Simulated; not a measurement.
input.yaml

```yaml
crystal:
  periodic: [false, false, false]
  atoms:
    - { symbol: W, position_ang: [0.10125, 0.221463, -0.402678] }
    - { symbol: F, position_ang: [0.303996, 0.240661, 2.626594] }
    - { symbol: H, position_ang: [1.414331, -0.570666, 0.294766] }
    - { symbol: H, position_ang: [-0.625162, 1.458577, 0.477745] }
    - { symbol: F, position_ang: [-1.768984, -0.172738, -0.391401] }
    - { symbol: H, position_ang: [-0.035488, -1.376592, 0.100171] }
    - { symbol: Cl, position_ang: [0.353621, 0.288749, -2.620637] }
    - { symbol: Cl, position_ang: [1.792986, 1.802515, 0.183822] }
    - { symbol: H, position_ang: [0.97545, 0.860332, 2.429418] }
basis:
  gaussian: { orbitals: def2-SVP }
hamiltonian:
  xc: pbe
relax:
  f_tol: 0.03
  max_steps: 50
output:
  orbitals: {}
```

Command:

```bash
$ dft run input.yaml --threads 2 --pin off --max-ram 3072MiB --backend cpu --events-out ev --progress --plain --runs-dir out
```

Hardware: 2 threads of Intel(R) Xeon(R) Platinum 8259CL CPU @ 2.50GHz (Skylake/Cascade Lake), with other jobs on the host.

Roughly how long does this run take, and how much memory?

32 s, with a peak of 0.19 GiB, for 9 ionic steps.
